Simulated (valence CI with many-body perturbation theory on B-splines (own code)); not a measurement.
Sensitivity of CI+MBPT for Sg67+

Calculated by relativistic CI+MBPT: three valence electrons over a frozen Dirac-Fock core [Kr], radial functions for each j: 6 s, 6 p, 5 d, 5 f, 1 g, with the one-electron correlation potential Σ1, the two-electron term Σ2, the three-electron term Σ3, Breit, model QED; selected CI, second order for the rest, scaled by the run's own slope (own B-spline code, finite nucleus).

The last digits are not significant, and no measured levels were compared; by estimate large intervals hold to a few tenths of a per cent, small ones and those within an open d or f shell to about a per cent. The list stops below the first excitations out of the core. Only levels of the ground parity were solved; by the run's estimate the other parity begins above the list, which can be wrong where configurations are misplaced.

The reference run has the lowest level (4d3/2^3) J=3/2 and an ionisation energy of 4844.62 eV. Its largest variational space holds 2176 state functions.

Levels are named by their leading jj configuration (3d3/2^4 stands for four electrons in 3d with j = 3/2), which in mixed levels can hold well under half, so a name can repeat and another be missing. Letters in brackets count levels of one name in rising energy.

Changed runs:
A. scale of Σ1 1 → 1.1
B. Davidson tolerance 2e-05 → 0.001
C. shift of the energy in Σ1 (hartree) 0 → -81.667
D. start configuration 4d3 → 5d3 (bad on purpose)

Excitation energies of the reference run in cm⁻¹, and shifts in cm⁻¹:

| Level | Reference | A | B | C |
| --- | --- | --- | --- | --- |
| (4d3/2^2 4d5/2) J=5/2 [a] | 933680 | +209 | 0 | -44865 |
| (4d3/2^2 4d5/2) J=3/2 | 961362 | +209 | 0 | -44733 |
| (4d3/2^2 4d5/2) J=9/2 | 987443 | +210 | 0 | -44796 |
| (4d3/2^2 4d5/2) J=7/2 | 991283 | +210 | 0 | -44927 |
| (4d3/2^2 4d5/2) J=1/2 | 991380 | +209 | 0 | -44755 |
| (4d3/2^2 4d5/2) J=5/2 [b] | 1119980 | +211 | 0 | -44967 |
| Ionisation energy (eV) | 4844.62 | +0.33 | 0 | -0.29 |

No effect on these energies: B.

Run D: It gave no result: the start configuration must fill the lowest shells above the core. The program said: "5d is not the lowest shell of its kind above the core".

Timing: 4 of the runs behind this took 35 to 38 s of wall time each, on one thread of Intel Xeon Platinum 8375C (Ice Lake). The hosts were shared with other jobs, which can slow a run.
